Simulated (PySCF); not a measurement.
CLi₆, SMILES [Li][C]([Li])([Li])([Li])(->[Li])->[Li]. Geometry: PBE-D3(BJ)/def2-TZVP.

These are PySCF with PBE-D3(BJ)/def2-TZVP values and carry that method's errors.

Harmonic wavenumbers (cm⁻¹): 198, 198, 198, 264, 264, 264, 278, 278, 278, 450, 450, 485, 625, 625, 625. Rotational constants (GHz): 4.546, 4.546, 4.546; symmetry number 24.

Q: Work out the zero-point energy and the ideal-gas rigid-rotor harmonic-oscillator thermochemistry at 298.15 K and 1 atm.

A: ZPE = ½ Σ hcν = ½ × 5478 cm⁻¹ = 7.83 kcal/mol. H − E(el) = 13.74 kcal/mol. Entropy in cal/(mol K): translation 37.86, rotation 19.32, vibration 19.52, total 76.70. G − E(el) = -9.13 kcal/mol. Cp = 30.78 cal/(mol K).
